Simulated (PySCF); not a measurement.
**Bonding in `C=C[C@@H](O[SiH3])O[SiH2]C#N`**

Compound: C₄H₉NO₂Si₂.
SMILES with atom numbers: `[CH2:1]=[CH:2][C@@H:3]([O:4][SiH3:5])[O:6][SiH2:7][C:8]#[N:9]` (hydrogens: H10, H11 on C1; H12 on C2; H13 on C3; H14, H15, H16 on Si5; H17, H18 on Si7)

Structure used (GFN2-xTB), in Å, numbered top down from 1:
```xyz
18
C4H9NO2Si2 angstrom
C     -1.366    0.862    2.125
C     -0.455    0.766    1.178
C      0.061   -0.539    0.640
O     -0.252   -0.677   -0.706
Si    -1.719   -0.815   -1.398
O      1.435   -0.593    0.778
Si     2.451   -0.364   -0.476
C      2.080    1.271   -1.316
N      1.818    2.277   -1.797
H     -1.716    1.816    2.482
H     -1.798   -0.011    2.586
H     -0.013    1.632    0.706
H     -0.366   -1.382    1.208
H     -2.516    0.393   -1.190
H     -2.430   -1.956   -0.812
H     -1.295   -1.035   -2.769
H      2.372   -1.386   -1.515
H      3.699   -0.254    0.264
```

Bond orders from the PBE0/pcSseg-1 density (PySCF). One conformer (not necessarily the lowest) at the GFN2-xTB geometry, without solvent, vibrations or thermal averaging.

Where do the orders between heavy atoms depart from those drawn in the SMILES?

The largest departure is 0.204, at Si7–C8 (drawn single, 0.796). Drawn single, order below 0.88: C3–O4 (0.856) and Si7–C8 (0.796).

Give the Mayer order of every bond, beside its length.

```
   bond  drawn as  length (Å)  Mayer order
  C1–C2    double       1.318        1.955
  C2–C3    single       1.502        1.017
  C3–O4    single       1.389        0.856
 O4–Si5    single       1.628        0.892
  C3–O6    single       1.382        0.888
 O6–Si7    single       1.630        0.980
 Si7–C8    single       1.875        0.796
  C8–N9    triple       1.146        2.918
 C1–H10    single       1.077        0.945
 C1–H11    single       1.078        0.956
 C2–H12    single       1.081        0.938
 C3–H13    single       1.103        0.961
Si5–H14    single       1.463        0.925
Si5–H15    single       1.467        0.920
Si5–H16    single       1.452        0.948
Si7–H17    single       1.460        0.929
Si7–H18    single       1.455        0.937
```

Bonds between the same two heavy elements. C–C: lowest C2–C3 (1.017, 1.502 Å), highest C1–C2 (1.955, 1.318 Å). C–O: lowest C3–O4 (0.856, 1.389 Å), highest C3–O6 (0.888, 1.382 Å). O–Si: lowest O4–Si5 (0.892, 1.628 Å), highest O6–Si7 (0.980, 1.630 Å).

Sum the orders of all bonds at each heavy atom with more than one neighbour and set the sums beside the valence in the SMILES.

C1 3.856 (drawn 4), C2 3.910 (drawn 4), C3 3.722 (drawn 4), O4 1.748 (drawn 2), Si5 3.685 (drawn 4), O6 1.868 (drawn 2), Si7 3.642 (drawn 4), C8 3.714 (drawn 4). Orders between atoms that aren't bonded are not in these sums.

The Mayer order sums products of elements of PS (density times overlap matrix) between the two atoms' basis functions, so it depends on the basis set.

The run behind these numbers computed NMR shieldings as well. Time: 75 s; peak memory 1.1 GiB. Hardware: Arm Neoverse N1, one thread, no GPU (shared host).
